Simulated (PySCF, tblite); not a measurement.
Isomers of C6H7NOS. Level: GFN2-xTB in tblite, geometry and Hessian alike; calculated harmonic values, unscaled, isolated species. Errors from tens to a few hundred cm⁻¹ against measured bands are possible. One conformer each.

Electronic energies: PBE0/pcSseg-1 single points on the GFN2-xTB geometries (PySCF, gas phase).

| SMILES | electronic energy, lowest = 0 (kJ/mol) |
| --- | --- |
| CSc1cc(O)ccn1 | 0.0 |
| [H]/N=C/c1ccc(CO)s1 | 91.0 |
| C[S@@](=O)c1ccccn1 | 152.7 |
| C[C@@H](C#CC(N)=S)C=O | 204.9 |

Question: How do GFN2-xTB zero-point energies change the relative energies?

Answer: 
```
               SMILES  ZPE (kJ/mol)  of it from modes above 1550 cm⁻¹  electronic (kJ/mol)  with ZPE, lowest = 0 (kJ/mol)  lowest mode (cm⁻¹)  rings
        CSc1cc(O)ccn1         308.3                             149.9                  0.0                            0.0                  64      1
  [H]/N=C/c1ccc(CO)s1         307.5                             150.0                 91.0                           90.1                 12i      1
   C[S@@](=O)c1ccccn1         306.9                             147.6                152.7                          151.3                  46      1
C[C@@H](C#CC(N)=S)C=O         301.9                             155.2                204.9                          198.5                  12      0
```

The zero-point energies span 6.4 kJ/mol, from `C[C@@H](C#CC(N)=S)C=O` to `CSc1cc(O)ccn1`. Slightly imaginary modes are left out of the zero-point energy: `[H]/N=C/c1ccc(CO)s1` 11.6i cm⁻¹. The order is unchanged.

Question: And how do the electronic energies of GFN2-xTB itself compare?

Answer: `CSc1cc(O)ccn1` 0.0; `[H]/N=C/c1ccc(CO)s1` 134.0; `C[S@@](=O)c1ccccn1` 95.5; `C[C@@H](C#CC(N)=S)C=O` 230.8 kJ/mol, lowest = 0. Against the energies above, taken from the same isomer `CSc1cc(O)ccn1`, the largest difference is 57.2 kJ/mol.

Wall-clock times with 16 atoms in the input, where recorded: PBE0/pcSseg-1 NMR shielding in PySCF (4 runs), 37 to 55 s each. They ran on one thread of Arm Neoverse V1 or Intel Xeon at 2.7 GHz (where recorded). Some hosts were shared with other jobs, which can slow a run.
